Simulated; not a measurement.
Results of a calculation; reference values are marked as such.
Nb II, configuration [Kr] 4d4 (the NIST ground configuration). Code: a radial shooting solver on a logarithmic mesh with Libxc functionals. Model: scalar-relativistic Kohn-Sham, HCTH/407, spin-polarised, spherical densities, point nucleus; open shells are filled with parallel spins first (spin-orbit coupling, left out, can overturn this in heavy ions).

Unscreened Slater integrals over Kohn-Sham orbitals (cm^-1). They are taken over the spin-up orbitals. Empty in this configuration: 5s.

F0(4d,4d): 101080
F2(4d,4d): 49687
F4(4d,4d): 32022
F0(4d,4p): 119260
F2(4d,4p): 55659
G1(4d,4p): 67623
G3(4d,4p): 40841
F0(4d,4s): 123200
G2(4d,4s): 46647
F0(4d,3d): 139270
F2(4d,3d): 21511
F4(4d,3d): 8825.5
G0(4d,3d): 6687.9
G2(4d,3d): 7390.6
G4(4d,3d): 5525.4
F0(4d,5s): 70621
G2(4d,5s): 17316
F0(4p,4p): 151360
F2(4p,4p): 79503
F0(4p,4s): 159660
G1(4p,4s): 107920
F0(4p,3d): 196730
F2(4p,3d): 43902
G1(4p,3d): 13961
G3(4p,3d): 13402
F0(4p,5s): 75327
G1(4p,5s): 5478.2
F0(4s,4s): 169660
F0(4s,3d): 216550
G2(4s,3d): 17416
F0(4s,5s): 76225
G0(4s,5s): 3437.6
F0(3d,3d): 463590
F2(3d,3d): 227720
F4(3d,3d): 144530
F0(3d,5s): 81000
G2(3d,5s): 1780.9
F0(5s,5s): 59637

Derived for the open shells (J is the average intra-shell exchange parameter used in DFT+U). 4d: Racah B = F2/49 - 5 F4/441 = 651.0 cm^-1, C = 35 F4/441 = 2541 cm^-1, C/B = 3.90, F4/F2 = 0.644, J = (F2 + F4)/14 = 5836 cm^-1.

The calculation behind this took 0.27 s of wall time on one thread (processor not recorded).
